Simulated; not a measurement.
C₈H₆O, SMILES `c1ccc2occc2c1`, relaxed with RKS PBE0-D4/def2-TZVP from a PBE-D4/def2-SVP geometry. The force threshold is 0.005 eV/Å; the program also tests the step.

Total charge 0; spin multiplicity 1.

Start:

```xyz
15

C    -1.979    0.503    0.229
C    -1.236    1.319    1.116
C     0.160    1.218    1.200
C     0.767    0.275    0.366
O     2.109    0.016    0.289
C     2.255   -0.974   -0.649
C     1.056   -1.365   -1.184
C     0.052   -0.557   -0.533
C    -1.353   -0.436   -0.598
H    -3.073    0.611    0.192
H    -1.765    2.046    1.751
H     0.755    1.842    1.881
H     3.286   -1.297   -0.828
H     0.907   -2.135   -1.949
H    -1.941   -1.065   -1.283
```

```tsv
step	energy (eV)	largest force (eV/Å)	largest move (Å)
1	-10432.2926	0.634	0.000
2	-10432.3843	0.232	0.034
3	-10432.3914	0.039	0.012
4	-10432.3915	0.015	0.001
5	-10432.3915	0.003	0.001
```

End:

```xyz
15

C    -1.957    0.497    0.227
C    -1.222    1.303    1.103
C     0.156    1.205    1.187
C     0.756    0.273    0.363
O     2.087    0.015    0.286
C     2.229   -0.966   -0.645
C     1.049   -1.351   -1.171
C     0.051   -0.547   -0.523
C    -1.337   -0.430   -0.590
H    -3.035    0.605    0.191
H    -1.742    2.019    1.728
H     0.738    1.822    1.859
H     3.242   -1.288   -0.825
H     0.904   -2.109   -1.924
H    -1.916   -1.049   -1.265
```

Hardware: 2 threads of an AMD EPYC 7R13 on a shared host and a share of an NVIDIA H100 80 GB. Wall time 28 s, peak host memory 0.94 GiB.
